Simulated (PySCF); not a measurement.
Ranking problems on computed properties.

Species are written as SMILES; each is one conformer at its optimised geometry, gas phase, non-relativistic unless stated. Electronic properties by PySCF.

Dipoles, sizes and rotational constants follow the conformer. The torsions of the flexible species, by atom-mapped SMILES:
- `[SiH3:1][N:2]([SiH3:3])[C:4]1=[CH:5][O:6][CH2:7][CH2:8]1`: Si1–N2–C4–C5 -153°
- `[CH2:1]=[CH:2][C:3]1=[CH:4][P@@:5]([CH3:6])(=[S:7])[CH:8]=[C:9]1[CH3:10]`: C1–C2–C3–C4 -144°
- `[H]/[N:5]=[C:4](\[CH:2]([CH3:1])[CH3:3])[CH2:6][C:7]#[C:8][SiH3:9]`: C1–C2–C4–N5 -68°, C2–C4–C6–C7 -53°
- `[CH2:1]=[C:2]([SiH3:3])/[CH:4]=[N:5]\[CH:6]1[CH2:7][CH2:8][CH2:9]1`: C1–C2–C4–N5 -59°, C4–N5–C6–C7 -149°
- `[CH2:1]=[C:2]([F:3])[Si:4]1([C:5]#[C:6][CH3:7])[SiH2:8][O:9][SiH2:10]1`: C1–C2–Si4–C5 1°
- `[O:1]=[C:2]([C:3]([F:4])([F:5])[F:6])[C@@:7]1([F:8])[CH2:9][O:10]1`: O1–C2–C3–F4 119°, O1–C2–C7–F8 178°

The conformers of `N#C[SiH2][SiH2]CCCO`, `[H]/N=C\C=C1\CCC[SiH2]C1` and `C/C=C\P1(=O)CC=CC1` aren't listed.

Question: Rank by HOMO–LUMO gap, highest first (PBE0/pcSseg-1 at GFN2-xTB geometries).
A. `C=C([SiH3])/C=N\C1CCC1`
B. `[SiH3]N([SiH3])C1=COCC1`
C. `C/C=C\P1(=O)CC=CC1`
D. `[H]/N=C(/CC#C[SiH3])C(C)C`
E. `[H]/N=C\C=C1\CCC[SiH2]C1`
F. `C=CC1=C[P@@](C)(=S)C=C1C`
G. `N#C[SiH2][SiH2]CCCO`

Answer: G (7.51 eV), D (7.02 eV), C (6.80 eV), A (5.88 eV), E (5.73 eV), B (5.56 eV), F (4.03 eV).

Question: Give the two extremes of that set in kcal/mol.

Answer: `C=CC1=C[P@@](C)(=S)C=C1C`: 93 kcal/mol; `N#C[SiH2][SiH2]CCCO`: 173 kcal/mol.

Question: Rank by dipole moment, highest first (PBE0/pcSseg-1 at GFN2-xTB geometries).
A. `[H]/N=C(/CC#C[SiH3])C(C)C`
B. `C=C([SiH3])/C=N\C1CCC1`
C. `CC(C)(F)F`
D. `[SiH3]N([SiH3])C1=COCC1`
E. `C=CC1=C[P@@](C)(=S)C=C1C`

Answer: E (5.21 D), C (2.40 D), A (2.10 D), B (1.79 D), D (1.52 D).

Question: Rank by HOMO energy, highest first (PBE0/pcSseg-1 at GFN2-xTB geometries).
A. `C/C=C\P1(=O)CC=CC1`
B. `C=CC1=C[P@@](C)(=S)C=C1C`
C. `C(O)CC[SiH2][SiH2]C#N`
D. `[H]/N=C\C=C1\CCC[SiH2]C1`
E. `O1[SiH2][Si]([SiH2]1)(C#CC)C(=C)F`
F. `[SiH3]N([SiH3])C1=COCC1`

Answer: F (-5.40 eV), B (-6.21 eV), D (-6.80 eV), E (-7.16 eV), A (-7.35 eV), C (-8.09 eV).

Question: Rank by smallest rotational constant, lowest first (GFN2-xTB).
A. `C=C([SiH3])/C=N\C1CCC1`
B. `C=C(F)[Si]1(C#CC)[SiH2]O[SiH2]1`
C. `CC(C)(F)F`
D. `[SiH3]N([SiH3])C1=COCC1`
E. `[H]/N=C(/CC#C[SiH3])C(C)C`
F. `FC(F)(C([C@]1(CO1)F)=O)F`

Answer: B (0.448 GHz), E (0.550 GHz), A (0.609 GHz), D (0.738 GHz), F (0.892 GHz), C (4.757 GHz).

Question: By how much do the two ends of that ranking differ?

Answer: By 4.309 GHz, between `CC(C)(F)F` and `C=C(F)[Si]1(C#CC)[SiH2]O[SiH2]1`.

Time and hardware: 10 timed runs behind this (PBE0/pcSseg-1 NMR shielding; inputs of 11 to 22 atoms) needed 9 s to 1.9 min of wall time each (median 66 s), on one thread of various Arm Neoverse and Intel Xeon processors (where recorded). Some hosts were shared with other jobs.
